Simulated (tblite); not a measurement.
CNO, charge -1, singlet, geometry from GFN2-xTB (a state made from the parent by changing its charge); GFN1-xTB run with tblite.

tblite was given this input:
```
$ tblite run mol.xyz --method gfn1 --charge -1 --spin 0 --etemp 2000 --json tblite.json --no-restart

# file mol.xyz
3

N     -0.00000000    -0.00000000    -1.24096110
C     -0.00000000    -0.00000000    -0.07274307
O      0.00000000     0.00000000     1.14039827
```

Q: What does tblite print? Leave out banner, timings and long lists.

A: 
```
xTB calculator
 | screened Coulomb repulsion
 | Coulomb electrostatics
 |  * isotropic Klopman-Ohno-Mataga-Nishimoto electrostatics
 |  * onsite third-order electrostatics
 | DFT-D3(BJ) dispersion correction

halogen bonding energy    0.0000000000000E+00 Eh
repulsion energy          1.2197441569094E-01 Eh
dispersion energy        -4.1219321728436E-04 Eh
number of electrons       1.6000000000000E+01 e
integral cutoff           1.7350510997663E+01 bohr

------------------------------------------------------------
  cycle        total energy    energy error   density error
------------------------------------------------------------
      1     -9.897482703945  -1.0019045E+01   1.0145991E+00
      2     -10.21902599967  -3.2154330E-01   4.4542640E-01
      3     -10.22531438559  -6.2883859E-03   2.5248828E-01
      4     -10.22356440957   1.7499760E-03   1.0753201E-01
      5     -10.22807308985  -4.5086803E-03   1.8621689E-02
      6     -10.22824596078  -1.7287094E-04   2.0872646E-03
      7     -10.22824584370   1.1707924E-07   2.2862642E-03
      8     -10.22824836846  -2.5247593E-06   1.9902363E-05
      9     -10.22824836857  -1.1297097E-10   4.4519910E-06
------------------------------------------------------------

electronic energy        -1.0349810591049E+01 Eh
total energy             -1.0228248368575E+01 Eh

Post processing:
 | Mayer-Wiberg bond orders

[Info] JSON dump of results written to 'tblite.json'
```
